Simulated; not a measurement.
Q: U78+, 14 electrons, occupied as [Ne] 3s2 3p2. Calculated with a radial shooting solver on a logarithmic mesh with Libxc functionals: scalar-relativistic Kohn-Sham, exchange-only LDA, spin-polarised, spherical densities, point nucleus; open shells are filled with parallel spins first (spin-orbit coupling, left out, can overturn this in heavy ions). Some entries of the table are withheld. Estimate them.

orbital,occ.,eigenvalue (eV),<1/r> (bohr^-1)
1s up,1,-123471.8,123.0
1s down,1,-123460.5,123.0
2s up,1,-28823.54,29.28
2s down,1,-28813.65,29.28
2p up,3,-25179.29,24.41
2p down,3,-25167.17,24.41
3s up,1,-11644.40,11.63
3s down,1,-11609.70,11.63
3p up,2,(1),(2)
3p down,0,(3),(4)
3d up,0,-9890.491,9.514
3d down,0,-9860.565,9.523
4s up,0,-6185.971,6.117
4s down,0,-6170.536,6.103

A: 
(1) 3p up eigenvalue (eV): -10593.85
(2) 3p up <1/r> (bohr^-1): 10.25
(3) 3p down eigenvalue (eV): -10559.39
(4) 3p down <1/r> (bohr^-1): 10.25

Run time: the calculation behind this took 0.19 s of wall time on one thread (processor not recorded).
